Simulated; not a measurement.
C2H8F2N2Ti, SMILES `C[NH][Ti]([F])([F])[NH]C`. Charge 0, multiplicity 1. The geometry is a stationary point of PBE0-D4/def2-TZVP. It is one conformer, not always the lowest.

```xyz
15

C     1.030   -1.899    0.449
N     1.107   -0.487    0.753
Ti    0.999    0.922   -0.456
F     1.813    2.355    0.209
F     1.658    0.455   -2.042
N    -0.827    1.271   -0.656
C    -2.029    0.746   -0.054
H     0.846   -2.040   -0.619
H     0.212   -2.386    0.991
H     1.961   -2.421    0.692
H     1.324   -0.301    1.725
H    -1.035    1.993   -1.340
H    -2.703    0.306   -0.799
H    -1.767   -0.034    0.661
H    -2.588    1.519    0.487
```

(1) What is the dipole moment at r2SCAN/def2-TZVPP? (Estimate.)

(2) And with PBE, B3LYP, ωB97M-V? (An estimate is asked.)

(3) Give the Mulliken charges with r2SCAN, ωB97M-V, B3LYP in def2-TZVPP. (An estimate is asked.)

Answers

(1) Computed: 3.31 D, with components (-2.18, -1.89, 1.62) D in this frame, pointing from negative to positive charge.

(2) Computed: PBE 3.27 D, B3LYP 3.37 D, ωB97M-V 3.22 D.

(3) Computed: 
```csv
atom,r2SCAN,ωB97M-V,B3LYP
C1,-0.03,-0.22,-0.16
N2,-0.41,-0.37,-0.39
Ti3,1.05,1.02,1.07
F4,-0.39,-0.38,-0.40
F5,-0.39,-0.38,-0.40
N6,-0.40,-0.35,-0.38
C7,-0.04,-0.23,-0.17
H8,0.06,0.11,0.09
H9,0.06,0.12,0.10
H10,0.07,0.13,0.11
H11,0.14,0.11,0.13
H12,0.13,0.10,0.12
H13,0.06,0.12,0.10
H14,0.04,0.09,0.08
H15,0.06,0.12,0.10
```

B3LYP here is the variant with VWN-RPA as its local correlation; programs differ in this.

Wall times of runs on this molecule (15 atoms): PBE0-D4/def2-TZVPP single point, 2.3 s; B97M-V/def2-TZVPP single point, 3.4 s; wB97M-V/def2-TZVPP single point, 4.2 s; PBE0-D4/def2-TZVP relaxation, 16 s; PBE0-D4/def2-TZVP vibrational analysis, 1.9 min. They ran on one NVIDIA H100 GPU, with 2 threads (processor not recorded). Some GPUs were shared with other jobs. The program was a development build.
